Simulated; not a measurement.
Reaction (ligand exchange at a B–S bond): `CSB(Cl)Cl` + silanol → `[SiH3]OB(Cl)Cl` + CH₃SH

Gas-phase electronic energies from the program, PBE0-D4/def2-TZVP geometries. CCSD(T)/CBS adds triple-zeta CCSD(T) − MP2 to the extrapolated MP2 energy (def2 sets, frozen cores). This one scheme is used for every species. DFT in def2-TZVPP. HSE06 is defined as in plane-wave codes. Each species was taken in one conformer, which may not be the lowest.

`CSB(Cl)Cl`:

Z-matrix (Å, degrees):
```
C
S 1 1.807
H 1 1.088 2 110.7
H 1 1.088 2 110.7 3 -122.1
H 1 1.089 2 106.4 3 118.9
B 2 1.776 1 104.2 3 61.2
Cl 6 1.750 2 117.2 1 180.0
Cl 6 1.751 2 123.3 1 -0.0
```

`O[SiH3]`:

```xyz
6

O     1.194   -0.174    0.433
Si   -0.325    0.212   -0.077
H     1.485   -1.079    0.326
H    -0.494   -0.036   -1.536
H    -0.497    1.654    0.211
H    -1.363   -0.576    0.643
```

`[SiH3]OB(Cl)Cl`:

Z-matrix (Å, degrees):
```
Si
O 1 1.668
H 1 1.481 2 109.4
H 1 1.481 2 109.4 3 -121.4
H 1 1.479 2 105.7 3 119.3
B 2 1.332 1 133.0 3 60.6
Cl 6 1.750 2 120.0 1 -180.0
Cl 6 1.764 2 121.1 1 0.0
```

CH₃SH:

```xyz
6

C    -0.163   -0.364    0.287
S     1.041    0.850   -0.296
H    -1.066    0.117    0.662
H     0.315   -0.895    1.110
H    -0.414   -1.084   -0.491
H     0.286    1.377   -1.271
```

Question: Is it downhill or uphill in electronic energy at CCSD(T)/CBS, and by how much? (Estimate.)

Answer: Computed: Downhill: ΔE = -52.5 kJ/mol.

Question: What do these levels give: PBE-D4, BLYP-D4, HSE06-D4, ωB97M-V, revPBE, BHLYP, MP2/def2-SVP, HF/def2-TZVPP, MP2/def2-TZVPP, SCS-MP2/def2-TZVPP, CCSD/def2-TZVPP, CCSD/CBS(def2)? (Best estimate.)

Answer: The calculation gave: PBE-D4 -41.6, BLYP-D4 -52.5, HSE06-D4 -47.4, ωB97M-V -57.1, revPBE -43.5, BHLYP -67.0, MP2/def2-SVP -64.6, HF/def2-TZVPP -80.5, MP2/def2-TZVPP -47.9, SCS-MP2/def2-TZVPP -55.1, CCSD/def2-TZVPP -60.9, CCSD/CBS(def2) -57.6 kJ/mol.

Largest T1 diagnostic among the species: 0.012.

From BLYP to BHLYP (50 % exact exchange), in def2-TZVPP and without D4, ΔE moves by −10.8 kJ/mol. Leaving LDA and LC-ωPBE aside and taking each functional with its dispersion term where it has one, the values, not all of them listed here, spread over 25.0 kJ/mol, from BHLYP-D4 to revPBE-D4.

Wall-clock times of runs on species here (6 to 8 atoms): revPBE-D4/def2-TZVPP single point (4 runs), 0.3 to 1.9 s each; CCSD(T)/def2-SVP single point (4 runs), 0.2 to 2.4 s each; PBE-D4/def2-TZVPP single point (4 runs), 0.4 to 2.2 s each; B97M-V/def2-TZVPP single point (4 runs), 0.9 to 8.5 s each; PBE0-D4/def2-TZVP relaxation (4 runs), 2.7 to 78 s each; PBE0-D4/def2-TZVP vibrational analysis (4 runs), 7.5 s to 1.7 min each. They ran on 2 to 4 threads of Arm Neoverse V2 or Intel Xeon 6975P-C (where recorded). Some hosts were shared, so the times are rough. The program was a development build.
